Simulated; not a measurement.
(Me2Al-mu-SH)3 (C6H21Al3S3). Charge 0, multiplicity 1. Geometry PBE-D4/def2-SVP.

Cartesian coordinates in Å:
```
Al -0.8234 -2.0001 -0.6679
C -1.6753 -1.9348 1.1089
C -0.9944 -3.5816 -1.8258
S -1.4874 -0.0830 -1.9265
Al -1.2395 1.9429 -0.6672
C -0.1973 3.1618 -1.8083
C -3.0332 2.2218 0.0926
S 0.1636 1.5773 1.2348
Al 2.0740 0.1778 1.0019
C 3.4212 1.3456 0.1724
C 2.2489 -0.8162 2.6946
S 1.5080 -1.4534 -0.6803
H -1.2649 -2.7309 1.7671
H -1.5565 -0.9741 1.6490
H -2.7667 -2.1254 1.0204
H -0.4927 -3.4547 -2.8071
H -2.0643 -3.8060 -2.0243
H -0.5587 -4.4848 -1.3462
H -0.3812 -0.0057 -2.7196
H 0.8111 2.7609 -2.0467
H -0.0477 4.1430 -1.3097
H -0.7122 3.3589 -2.7725
H -3.7790 2.4126 -0.7081
H -3.3897 1.3409 0.6676
H -3.0526 3.0948 0.7789
H -0.6453 0.7523 1.9566
H 3.7086 2.1769 0.8508
H 4.3478 0.7841 -0.0732
H 3.0561 1.8016 -0.7722
H 3.0941 -1.5372 2.6577
H 2.4464 -0.1318 3.5472
H 1.3323 -1.3942 2.9381
H 1.9497 -2.5395 0.0172
```

Problem. Estimate the orbital energies around the gap (eV) with HF/STO-3G, PBE-D4/def2-SVP, PBE-D4/def2-TZVP, PBE0-D4/def2-SVP, PBE0-D4/def2-TZVP.

Solution. 
| orbital | HF/STO-3G | PBE-D4/def2-SVP | PBE-D4/def2-TZVP | PBE0-D4/def2-SVP | PBE0-D4/def2-TZVP |
| --- | --- | --- | --- | --- | --- |
| HOMO−9 | -11.25 | -8.46 | -8.55 | -9.91 | -9.95 |
| HOMO−8 | -9.50 | -7.96 | -7.98 | -9.29 | -9.27 |
| HOMO−7 | -9.46 | -7.35 | -7.43 | -8.71 | -8.73 |
| HOMO−6 | -9.16 | -7.23 | -7.29 | -8.55 | -8.56 |
| HOMO−5 | -8.99 | -7.00 | -7.07 | -8.32 | -8.33 |
| HOMO−4 | -8.88 | -6.91 | -6.98 | -8.22 | -8.24 |
| HOMO−3 | -8.63 | -6.67 | -6.74 | -7.95 | -7.97 |
| HOMO−2 | -8.35 | -6.42 | -6.50 | -7.73 | -7.76 |
| HOMO−1 | -8.23 | -6.32 | -6.39 | -7.63 | -7.65 |
| HOMO | -7.96 | -6.24 | -6.32 | -7.54 | -7.56 |
| LUMO | 9.33 | -1.02 | -1.30 | -0.18 | -0.46 |
| LUMO+1 | 9.48 | -0.64 | -0.92 | 0.26 | -0.01 |
| LUMO+2 | 9.72 | -0.46 | -0.84 | 0.42 | 0.07 |
| LUMO+3 | 11.13 | -0.07 | -0.39 | 0.75 | 0.43 |
| LUMO+4 | 11.69 | 0.08 | -0.29 | 0.89 | 0.54 |
| LUMO+5 | 12.04 | 0.19 | -0.18 | 1.04 | 0.65 |

Timing: 5 timed runs behind this (inputs of 33 atoms) took 1.1 to 40 s of wall time each (median 13 s), on 4 threads of Arm Neoverse V1. Among them: PBE-D4/def2-SVP single point, 8.5 s; PBE0-D4/def2-SVP single point, 13 s; PBE-D4/def2-TZVP single point, 17 s; PBE0-D4/def2-TZVP single point, 40 s. Launch command: `dft run in.yaml --threads 4 --pin off --events-out ev --progress --plain --max-ram 6963MiB`. Each time covers all that its run computed. The hosts were shared, so the times are rough. The program was a development build.
